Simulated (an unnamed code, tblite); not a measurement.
Cost and result up the ladder for [Co(CNH)6]2+ (C6H6CoN6²⁺) (19 atoms). The state is a doublet with charge 2. Geometry: r2SCAN-D4/def2-SVP.

```tsv
atom	x (Å)	y (Å)	z (Å)
Co1	-0.001	0.001	0.001
C2	-1.780	-0.574	-0.226
N3	-2.878	-0.927	-0.366
H4	-3.837	-1.236	-0.488
C5	1.778	0.576	0.229
N6	2.875	0.930	0.371
H7	3.833	1.240	0.495
C8	0.483	-0.864	-1.601
N9	0.782	-1.398	-2.588
H10	1.042	-1.864	-3.451
C11	-0.486	0.865	1.603
N12	-0.785	1.398	2.591
H13	-1.046	1.864	3.453
C14	0.448	-1.826	1.122
N15	0.690	-2.797	1.715
H16	0.901	-3.644	2.233
C17	-0.447	1.825	-1.122
N18	-0.683	2.792	-1.724
H19	-0.889	3.636	-2.249
```

The unnamed code on 2 threads of AMD EPYC 7R13 on a shared host and a share (18 GiB) of an NVIDIA H100 80GB HBM3; xTB runs through tblite. Times are rough, summed over both states, and most runs start from the orbitals of an earlier one. ωB97M-V/def2-TZVP serves as the yardstick here, not as an exact answer. The other state is a singlet, and no other spin of it was run.

The xTB rows come from tblite. Single mean-field runs in def2-TZVP are fitted with def2-universal-jkfit.

Raw xTB energies of ions are shifted by several eV, and xTB has no spin-polarisation term.

```
                          level  functions  wall time
                       GFN2-xTB         63          –
                       GFN1-xTB         69          –
              BLYP-D4/def2-TZVP        453      5.2 s
 PBE-D4/def2-TZVP (with forces)        453      5.3 s
PBE0-D4/def2-TZVP (with forces)        453      6.2 s
            r2SCAN-D4/def2-TZVP        453      6.8 s
              ωB97X-V/def2-TZVP        453       11 s
              ωB97M-V/def2-TZVP        453       12 s
```

**Question.** Estimate what each level gives for the vertical IE (eV).

**Answer.** 
```csv
level,vertical IE (eV),difference from ωB97M-V/def2-TZVP (eV)
GFN2-xTB,18.33,3.67
GFN1-xTB,19.42,4.75
BLYP-D4/def2-TZVP,14.27,-0.39
PBE-D4/def2-TZVP (with forces),14.39,-0.27
PBE0-D4/def2-TZVP (with forces),14.79,0.13
r2SCAN-D4/def2-TZVP,14.62,-0.04
ωB97X-V/def2-TZVP,14.73,0.07
ωB97M-V/def2-TZVP,14.66,0.00
```
